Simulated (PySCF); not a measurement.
Pb(II) with different ligands

Computed with PySCF 2.14.0, PBE0, def2-SVP on the ligands, density fitting, scalar-relativistic core potentials, no spin-orbit coupling, vacuum. The metal has def2-SVP with ECP60. Each complex is relaxed within the symmetry of a template of the same shape. Distances are means of the shortest metal–ligand contacts, charges and spins Mulliken's; removal energies are rigid, with the ligand's formal charge and no counterpoise, so too large; for an anion taken off a cation in vacuum most of it is the attraction of opposite charges, and multiply charged cations can part far more cheaply with an electron moved from ligand to metal.

| complex | point group | M–first ligand (Å) | charge on M (e) | HOMO–LUMO gap (eV) | removal of one first-named ligand (eV) | strongest infrared band, degenerate modes summed (cm⁻¹) | unstable modes (below −25 cm⁻¹) |
| --- | --- | --- | --- | --- | --- | --- | --- |
| [Pb(BH4)3]− | C3h | 2.488 | 0.70 | 5.09 | 2.33 | – | 1 |
| [Pb(SH)3]− | C3 | 2.676 | 0.30 | 5.49 | 3.21 | 241 | 0 |
| [Pb(CN)3]− | C3v | 2.342 | 0.55 | 6.78 | 3.42 | 330 | 0 |
| [Pb(CH3)3]− | C3v | 2.370 | 0.14 | 5.78 | 3.83 | 3011 | 0 |
| [Pb(OH)3]− | C3 | 2.191 | 0.48 | 6.52 | 4.66 | 453 | 0 |

What does the calculation give for [Pb(NH2)3]−?

point group: nearly D3h, M–first ligand (Å): 2.387, charge on M (e): 0.52, HOMO–LUMO gap (eV): 4.10, removal of one first-named ligand (eV): 2.70, unstable modes (below −25 cm⁻¹): 5.
```xyz
10

Pb    0.0000    0.0000    0.0000
N     2.3870    0.0000    0.0000
H     3.0083    0.8160    0.0239
H     3.0083   -0.8160   -0.0239
N    -1.1935    2.0672    0.0000
H    -2.2108    2.1973    0.0239
H    -0.7975    3.0133   -0.0239
N    -1.1935   -2.0672    0.0000
H    -0.7975   -3.0133    0.0239
H    -2.2108   -2.1972   -0.0239
```

Members with unstable modes aren't minima as they stand: saddle points kept by symmetry or, where the modes are soft, flat surfaces and noise. Moved off a saddle point of the template and relaxed again: [Pb(SH)3]−, [Pb(NH2)3]−, [Pb(CN)3]−, [Pb(CH3)3]−, [Pb(OH)3]−. One start shape was tried for each, so a minimum needn't be the lowest isomer.

Run times: 24 timed runs behind this (inputs of 7 to 16 atoms) took 0.5 s to 6.8 min of wall time each (median 23 s), on 2 threads of various Arm Neoverse and Intel Xeon processors. The hosts were shared with other jobs, which can slow a run.
